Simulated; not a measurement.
`OC(O)(F)O[SiH3]` + NH₃ → `NC(O)(F)O[SiH3]` + H₂O  (substitution at a C–O bond)

Calculated with an electronic-structure code (gas phase, PBE0-D4/def2-TZVP geometries, no zero-point term in ΔE). CCSD(T)/CBS is the MP2 limit (def2-TZVPP, def2-QZVPP) plus CCSD(T) − MP2 in def2-TZVPP, frozen cores. This one scheme is used for every species. DFT in def2-TZVPP. B3LYP here is the variant with VWN-RPA as its local correlation; programs differ in this. One conformer a species, not always the lowest.

```json
{"level": "PBE-D4", "ΔE (kJ/mol)": "-2.5", "difference from CCSD(T)/CBS": "3.4"}
{"level": "B2PLYP", "ΔE (kJ/mol)": "-1.1", "difference from CCSD(T)/CBS": "4.8"}
{"level": "PBE0", "ΔE (kJ/mol)": "-0.5", "difference from CCSD(T)/CBS": "5.4"}
{"level": "B3LYP", "ΔE (kJ/mol)": "0.7", "difference from CCSD(T)/CBS": "6.6"}
{"level": "SCS-MP2/def2-TZVPP", "ΔE (kJ/mol)": "-3.5", "difference from CCSD(T)/CBS": "2.4"}
{"level": "CCSD(T)/def2-TZVPP", "ΔE (kJ/mol)": "-2.6", "difference from CCSD(T)/CBS": "3.3"}
{"level": "HF/def2-QZVPP", "ΔE (kJ/mol)": "5.3", "difference from CCSD(T)/CBS": "11.2"}
{"level": "MP2/def2-QZVPP", "ΔE (kJ/mol)": "-7.4", "difference from CCSD(T)/CBS": "-1.5"}
{"level": "SCS-MP2/def2-QZVPP", "ΔE (kJ/mol)": "-5.4", "difference from CCSD(T)/CBS": "0.5"}
{"level": "CCSD/CBS(def2)", "ΔE (kJ/mol)": "-5.3", "difference from CCSD(T)/CBS": "0.6"}
{"level": "CCSD(T)/CBS", "ΔE (kJ/mol)": "-5.9", "difference from CCSD(T)/CBS": "0"}
```

Largest T1 diagnostic among the species: 0.012.

In def2-TZVPP, CCSD(T) changes the Hartree–Fock value by −8.2 kJ/mol (the triples alone add −0.6 kJ/mol) and MP2 changes it by −11.0 kJ/mol.

CCSD(T)/CBS has its own doubt, a few kJ/mol and more with outer-core shells, so smaller differences from it don't rank the levels.

Wall-clock times of runs on species here (3 to 12 atoms): PBE0-D4/def2-TZVPP single point (4 runs), 0.2 to 4.2 s each on 2 to 4 threads; PBE0-D4/def2-TZVP vibrational analysis (2 runs), 0.8 to 7.5 s each on 2 threads; MP2/def2-QZVPP single point (2 runs), 15 to 43 s each on 4 threads; CCSD(T)/def2-TZVPP single point (4 runs), 0.3 s to 8.2 min each on 2 to 4 threads. They ran on various AMD EPYC, Arm Neoverse and Intel Xeon processors (where recorded). Some hosts were shared, so the times are rough. The program was a development build.
